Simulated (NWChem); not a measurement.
|  | SMILES | formula | geometry optimised at |
|---|---|---|---|
| A | Cl[Si@@H]1CCO1 | C2H5ClOSi | PBE-D3(BJ)/def2-SVP |
| B | Cl[Si]I | SiICl, singlet | PBE0/def2-SVP |
| C | [O]=[W](=[O])([Cl])[Br] | WO2BrCl | PBE-D3(BJ)/def2-SVP |
| D | ClC=C=CC#C | C5H3Cl | PBE-D3(BJ)/def2-SVP |

Rank by dipole moment, lowest first, as NWChem gives it at PBE/def2-SVP; def2 core potentials past Kr. Flexible species stand in one conformer each, which need not be the lowest.

B (0.68 D), D (1.19 D), C (1.93 D), A (2.29 D)
